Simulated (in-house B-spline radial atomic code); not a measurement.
Spin-orbit splittings of orbital energies (j = l + 1/2 less j = l - 1/2) and ratios of mean radii (lower j over upper j) along the 47-electron series, configuration [Kr] 4d10 4f1. Computed with a radial B-spline atomic code at the basis-set limit: Dirac-Hartree-Fock, average of the configuration, finite nuclei.

For ions that NIST doesn't list, the configuration is carried over from the isoelectronic series.

| ion | Z | splitting of 4p (eV) | radius ratio of 4p | splitting of 4d (eV) | radius ratio of 4d | splitting of 3d (eV) | radius ratio of 3d |
| --- | --- | --- | --- | --- | --- | --- | --- |
| Mt62+ | 109 | 742.98 | 0.87089 | 132.07 | 0.96567 | 404.55 | 0.94665 |
| Ds63+ | 110 | 785.3 | 0.86757 | 138.34 | 0.96502 | 422.17 | 0.9456 |
| Rg64+ | 111 | 829.94 | 0.86416 | 144.85 | 0.96435 | 440.38 | 0.94455 |
| Cn65+ | 112 | 876.98 | 0.86065 | 151.58 | 0.96368 | 459.19 | 0.94348 |
| Fl67+ | 114 | ? | ? | ? | ? | ? | ? |
| Mc68+ | 115 | 1034.2 | 0.8495 | 173.22 | 0.96161 | 519.34 | 0.94021 |
| Lv69+ | 116 | ? | ? | ? | ? | ? | ? |
| Ts70+ | 117 | 1154.08 | 0.84149 | 188.91 | 0.96019 | 562.7 | 0.93797 |
| Og71+ | 118 | 1219.15 | 0.8373 | 197.14 | 0.95947 | 585.4 | 0.93684 |

Q: Fill in the row of Fl67+.

A: splitting of 4p (eV): 978.94; radius ratio of 4p: 0.85333; splitting of 4d (eV): 165.76; radius ratio of 4d: 0.96231; splitting of 3d (eV): 498.66; radius ratio of 3d: 0.94131.

Q: Fill in the row of Lv69+.

A: splitting of 4p (eV): 1092.49; radius ratio of 4p: 0.84556; splitting of 4d (eV): 180.93; radius ratio of 4d: 0.96091; splitting of 3d (eV): 540.69; radius ratio of 3d: 0.9391.

Q: With what power of Z does the column «splitting of 4p (eV)» change over this range?

A: A fit of the logarithm of its size against log Z from Z = 109 to 118 has slope 6.24. An unscreened hydrogenic electron would give 4 at low Z; screening makes the apparent power larger near the neutral end, and relativity raises it again at high Z.

Timing: 9 timed runs behind this took 0.68 to 1.3 s of wall time each (median 0.89 s), on one thread (processor not recorded).
